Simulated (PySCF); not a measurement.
**Adiabatic ionisation energy: calculation against experiment**

Level of theory: ωB97X-D3(BJ)/ma-def2-SVP single points in PySCF, grid level 2; every species was optimised with PBE0-D3(BJ)/def2-SVP. The prefix ma- adds one diffuse s and one diffuse p function on all atoms but H. Zero-point energies come from unscaled GFN2-xTB harmonic frequencies. These were taken at the GFN2-xTB minima.

```tsv
molecule	computed / eV	measured / eV	difference
2,5-dimethylaniline, Cc1ccc(C)c(N)c1 (C8H11N)	7.29	7.20	0.09
1-methoxynaphthalene, COc1cccc2ccccc12 (C11H10O)	7.50	7.70	-0.20
CC1CCN(C)CC1 (C7H15N)	7.39	7.79	-0.40
4-tert-butylphenol, CC(C)(C)c1ccc(O)cc1 (C10H14O)	7.94	7.80	0.14
dibenzothiophene, c1ccc2c(c1)sc1ccccc12 (C12H8S)	8.01	7.90	0.11
2,3-dimethyl-2-heptene, CCCCC(C)=C(C)C (C9H18)	7.84	8.14	-0.30
2-fluoronaphthalene, Fc1ccc2ccccc2c1 (C10H7F)	8.21	8.23	-0.03
trans-decalin, C1CC[C@H]2CCCC[C@@H]2C1 (C10H18)	9.45	9.32	0.13
1,1-dimethylcyclohexane, CC1(C)CCCCC1 (C8H16)	9.55	9.42	0.13
ethylcyclohexane, CCC1CCCCC1 (C8H16)	9.63	9.61	0.02
2,2,3,3,4,4,4-heptafluoro-1-butanol, OCC(F)(F)C(F)(F)C(F)(F)F (C4H3F7O)	11.09	11.20	-0.11
```

Measured values: NIST Chemistry WebBook, evaluated or the median of agreeing entries. Mean signed difference -0.04 eV, mean absolute 0.15 eV, over these rows.

What do calculation and experiment give for 4-tert-butylbenzoic acid, `CC(C)(C)c1ccc(C(=O)O)cc1` (C11H14O2)?

Computed 8.88 eV, measured 8.94 eV.

Differences come from unrounded values, so a last digit can differ from that of the printed terms.

Cost: 12 timed runs behind this (inputs of 15 to 28 atoms) needed 5.8 to 23 min of wall time each (median 13 min), on one thread of various AMD EPYC, Arm Neoverse and Intel Xeon processors. The hosts were shared, so the times are rough.
